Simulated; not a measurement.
The numbers below are computed, except where a source is named.
All-electron atom: Bk+ in [Rn] 5f9 7s1 (the NIST ground configuration). Code: a radial shooting solver on a logarithmic mesh with Libxc functionals. Model: scalar-relativistic Kohn-Sham, RPBE, spin-unpolarised, spherical densities, finite nucleus; Fermi nuclear charge, rms radius 5.82 fm (estimated from 0.836 A^(1/3) + 0.57 fm).

Local quantities along the radius. ELF = 1/(1 + alpha^2) is the electron localisation function; alpha = (tau - tau_W)/tau_unif compares the Pauli kinetic energy density with that of the uniform gas. tau is taken from the large components.

```
   r/bohr * ELF (the largest magnitude, 1, reaches the edge; | marks zero)
0.0007171 |                                                      *
0.0008483 |                                                      *
0.0009955 |                                                      *
 0.001178 |                                                      *
 0.001382 |                                                      *
 0.001635 |                                                      *
 0.001934 |                                                      *
 0.002269 |                                                      *
 0.002684 |                                                      *
  0.00315 |                                                      *
 0.003727 |                                                      *
 0.004373 |                                                      *
 0.005173 |                                                     *
  0.00612 |                                                     *
 0.007181 |                                                   *
 0.008495 |                                                *
 0.009969 |                                          *
  0.01179 |                                 *
  0.01384 |                        *
  0.01637 |                  *
  0.01937 |                  *
  0.02273 |                       *
  0.02688 |                               *
  0.03155 |                                     *
  0.03732 |                                        *
  0.04379 |                                      *
   0.0518 |                              *
  0.06128 |                     *
  0.07191 |                  *
  0.08507 |                         *
  0.09983 |                                  *
   0.1181 |                                      *
   0.1386 |                                 *
   0.1639 |                     *
   0.1939 |                 *
   0.2276 |                          *
   0.2692 |                                     *
   0.3159 |                                      *
   0.3737 |                             *
   0.4386 |                 *
   0.5188 |                  *
   0.6137 |                              *
   0.7202 |                                  *
   0.8519 |                             *
   0.9997 |                       *
    1.183 |                       *
    1.388 |                          *
    1.642 |                            *
    1.942 |                        *
    2.279 |               *
    2.696 |       *
    3.164 |    *
    3.742 |     *
    4.392 |         *
    5.195 |                *
    6.146 |                     *
    7.212 |                 *
    8.531 |       *
    10.01 | *
```

On this mesh the ELF has minima near r = 0.019, 0.072, 0.19, 0.44, 1.2, 3.2 bohr, which separate the shells, and maxima near 0.037 (0.75), 0.12 (0.70), 0.32 (0.70), 0.72 (0.64), 1.6 (0.53), 6.1 (0.39).

The run behind this took 0.27 s on one thread (processor not recorded).
